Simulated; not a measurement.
C2HNO, SMILES `[C-]#[N+][C]O` (charge 0, multiplicity 3).

Cartesian coordinates (Å):
```xyz
5

C      2.2234    -0.1722    -0.0268
N      1.0288    -0.1494     0.0110
C     -0.2465    -0.1669     0.2369
O     -1.2257    -0.1478    -0.6534
H     -1.7799     0.6362    -0.5408
```
Charge 0, spin multiplicity 3.

Q: Give the CASSCF energy and the corrected energy for frozen-core fic-MRCISD+Q@CASSCF(2e,2o)/cc-pVTZ // PBE0-D3(BJ)/def2-TZVP.

A: 
| Quantity | Value |
|---|---|
| CASSCF energy | -205.5500 Ha |
| corrected energy | -206.2373 Ha |
| weight of the reference | 0.869 |
